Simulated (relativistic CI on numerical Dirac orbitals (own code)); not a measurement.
Computed by Dirac-Coulomb-Breit CI, orbitals from a KLI potential per configuration, a model potential for QED, unscaled Slater integrals (own radial code, finite nucleus).

The strongest absorption lines from the ground level of an ion, among the configurations computed and to levels below about 4600 eV (vacuum wavelength in nm, gf): 0.35625 (0.13), 0.52909 (0.0019), 0.61357 (0.001), 0.77918 (2.8), 0.82859 (1.3), 0.83066 (1.5), 0.85281 (0.039), 5.5822 (0.12).

Question: Which ion is it?
A. Ts⁸⁸⁺
B. Lr⁷²⁺
C. Ds⁷⁹⁺
D. Ts⁸⁶⁺

Answer: D. Ts⁸⁶⁺ has 31 electrons and the ground level 4s2 4p 2P°_1/2; the strongest line goes to 4s2 4d 2D_3/2. The pattern of lines fixes the number of electrons, and along that sequence the line energies rise steadily with the charge (about as its square where n changes within one kind of shell, about linearly where n is kept but much faster in heavy ions where fine structure, which grows about as Z⁴, sets the gap, and irregularly where shells cross), which fixes Z. Configurations outside the model, such as inner-shell arrays, can give stronger lines. At this charge energies of transitions that change n are usually good to better than 1 %, and those within a shell (Δn = 0) to a few per cent.

LS names give the leading component of a level, which can be under half, so a name can repeat, a term be missing and a line seem to break the LS rules.

Cost: the calculation behind this needed 1.8 s of wall time on one thread (processor not recorded).
